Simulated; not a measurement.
Reactions of `[SiH3]C[SiH2]I`.

Isolated molecules relaxed with PBE0-D4/def2-TZVP; ΔE leaves out vibrations. CCSD(T)/CBS is the MP2 limit (def2-TZVPP, def2-QZVPP) plus CCSD(T) − MP2 in def2-TZVPP, frozen cores. This one scheme is used for every species, atoms too. DFT in def2-TZVPP. B3LYP here is the variant with VWN-RPA as its local correlation; programs differ in this. No spin–orbit coupling; open shells (•) take unrestricted orbitals. Spin–orbit coupling would lower the free atoms: strongly for I. def2 core potentials past Kr. For I, Se, Te outer-core shells are correlated without core-valence functions, so the limit isn't a true one: a few kJ/mol of doubt a bond, and 10 to 20 or more in all where bonds break to atoms. Scalar relativity is left out up to krypton. One conformer a species, not always the lowest.

```json
{"reaction": "`[SiH3]C[SiH2]I` → `[CH2]` (triplet) + `[SiH3][SiH2]I`", "B3LYP-D4 (kcal/mol)": "112.3", "r2SCAN-D4 (kcal/mol)": "109.0"}
{"reaction": "`[SiH3]C[SiH2]I` + CH₄ → `CC[SiH2]I` + SiH₄", "B3LYP-D4 (kcal/mol)": "14.2", "r2SCAN-D4 (kcal/mol)": "15.2"}
{"reaction": "`[SiH3]C[SiH2]I` + `SSS` → `[SiH3]CSSS` + `[SiH3]I`", "B3LYP-D4 (kcal/mol)": "11.5", "r2SCAN-D4 (kcal/mol)": "12.5"}
{"reaction": "`[SiH3]C[SiH2]I` + H–F → `F[SiH2]C[SiH3]` + HI", "B3LYP-D4 (kcal/mol)": "-12.3", "r2SCAN-D4 (kcal/mol)": "-11.5"}
{"reaction": "`[SiH3]C[SiH2]I` + HCl → `Cl[SiH2]I` + `C[SiH3]`", "B3LYP-D4 (kcal/mol)": "-20.4", "r2SCAN-D4 (kcal/mol)": "-20.6"}
{"reaction": "`[SiH3]C[SiH2]I` + H–F → `FC[SiH2]I` + SiH₄", "B3LYP-D4 (kcal/mol)": "26.1", "r2SCAN-D4 (kcal/mol)": "27.8"}
{"reaction": "`[SiH3]C[SiH2]I` + H₂Te → `[SiH3]C[SiH2][TeH]` + HI", "B3LYP-D4 (kcal/mol)": "6.2", "r2SCAN-D4 (kcal/mol)": "6.8"}
{"reaction": "`[SiH3]C[SiH2]I` + HCl → `[SiH3]C[SiH2]Cl` + HI", "B3LYP-D4 (kcal/mol)": "-3.1", "r2SCAN-D4 (kcal/mol)": "-2.8"}
{"reaction": "`[SiH3]C[SiH2]I` + H₂Se → `[SiH3]C[SiH2][SeH]` + HI", "B3LYP-D4 (kcal/mol)": "5.8", "r2SCAN-D4 (kcal/mol)": "6.2"}
{"reaction": "`[SiH3]C[SiH2]I` → I• + `[SiH2]C[SiH3]`•", "B3LYP-D4 (kcal/mol)": "80.7", "r2SCAN-D4 (kcal/mol)": "82.0"}
```

(1) Give the CCSD(T)/CBS values in the same order. (Estimate.)

Largest T1 diagnostic: 0.014, for `SSS`.

Answers

(1) Computed: 115.2, 14.6, 12.6, -9.5, -19.4, 31.0, 6.5, -1.6, 6.5, 88.0 kcal/mol.

Wall times of runs on species here (2 to 12 atoms): PBE0-D4/def2-TZVPP single point (22 runs), 0.15 to 8.5 s each on 2 to 4 threads; B3LYP-D4/def2-TZVPP single point (22 runs), 0.25 to 13 s each on 2 to 4 threads; CCSD(T)/def2-QZVPP single point (8 runs), 0.75 to 12 s each on 2 threads; PBE0-D4/def2-TZVP relaxation (22 runs), 0.65 s to 2.2 min each on 2 to 4 threads; PBE0-D4/def2-TZVP vibrational analysis (16 runs), 1.2 s to 3.5 min each on 2 to 4 threads; MP2/def2-QZVPP single point (13 runs), 6 to 64 s each on 2 to 4 threads. They ran on various AMD EPYC, Arm Neoverse and Intel Xeon processors (where recorded). Some hosts were shared, so the times are rough. The program was a development build.
